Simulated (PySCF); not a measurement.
Metal–ligand bonds in Cd(NH2)1–Y. All species are isolated molecules in the gas phase. One relaxed conformer stands for each flexible species; it need not be the lowest. Multiplicities are imposed; where one is given, others were not computed. Strings in code marks are SMILES.

Calculation: PBE-D3(BJ)/def2-TZVP // PBE-D3(BJ)/def2-SVP (PySCF). All candidates: neutral, multiplicity 1. 

```yaml
LUMO: -1.92 eV
HOMO: -5.87 eV
HOMO–LUMO gap: 3.95 eV
```

**Question.** Name which member has these values.
(A) [Cd(NH2)(Cl)]
(B) [Cd(NH2)(OH)]
(C) [Cd(NH2)(F)]
(D) [Cd(NH2)(OCH3)]

**Answer.** B, [Cd(NH2)(OH)]. The others give [Cd(NH2)(F)]: -2.35 eV, -6.26 eV, 3.91 eV; [Cd(NH2)(Cl)]: -2.35 eV, -6.21 eV, 3.86 eV; [Cd(NH2)(OCH3)]: -1.95 eV, -5.51 eV, 3.56 eV
